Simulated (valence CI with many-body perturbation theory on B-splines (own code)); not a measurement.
**Rf71+ in brief**

Computed by configuration interaction combined with many-body perturbation theory (CI+MBPT): five valence electrons over a frozen Dirac-Fock core [Ar] 3d10, a basis of 11 s, 11 p, 10 d, 8 f, 5 g, 2 h functions for each j, with the one-electron correlation potential Σ1, the two-electron term Σ2, the three-electron term Σ3, Breit, model QED; selected CI, second order for the rest, scaled by the run's own slope (own B-spline code, finite nucleus).

No measured spectrum was set against this ion. As an estimate, large intervals hold to a few tenths of a per cent, small ones and those within an open d or f shell to about a per cent. Among the levels kept, up to 2200 cm⁻¹ of a level comes from second order outside the variational space, and about a tenth of that is noise between levels of different J, which matters for small intervals.

Levels are named by their leading jj configuration (3d3/2^4 stands for four electrons in 3d with j = 3/2), which in mixed levels can hold well under half, so a name can repeat and another be missing.

Rates and lifetimes use the calculated energies. Strong lines usually hold to 10 to 20 %, long lifetimes can be off by a factor of two.

**Question.** What is the ground level?

**Answer.** (4s^2 4p1/2^2 4p3/2) J=3/2, composition 49 % 4s2 4p3 2P° + 28 % 4s2 4p3 2D° + 23 % 4s2 4p3 4S°, g = 1.329.

**Question.** What is the ionisation energy?

**Answer.** 5393.2 eV; NIST lists 5390 ± 60 eV (theoretical).

**Question.** Where does the other parity begin?

**Answer.** At (4s^2 4p1/2^2 4d3/2) J=3/2, 2150.1 × 10³ cm⁻¹.

**Question.** How well does LS coupling describe the low levels?

**Answer.** Among the lowest 20 levels the leading LS term, summed over configurations, holds 55 % on average. For single configurations the figures are 54 % in LS and 98 % in jj coupling. Terms mix most in the J = 5/2 level at 3200.2 × 10³ cm⁻¹, where the leading one holds 36 %.

**Question.** Among levels below 14181 × 10³ cm⁻¹, which E1 lines absorb most strongly from the ground level?

**Answer.** to (4s^2 4p1/2 4p3/2 4d3/2) J=5/2 at 1.375 nm, f = 0.894; to (4s^2 4p1/2 4p3/2 4d3/2) J=3/2 at 1.369 nm, f = 0.872; to (4s 4p1/2^2 4p3/2^2) J=3/2 at 1.514 nm, f = 0.365.

The run behind this took 5.4 min (wall time) on one thread of Arm Neoverse V1. The host was shared with other jobs, which can slow a run.
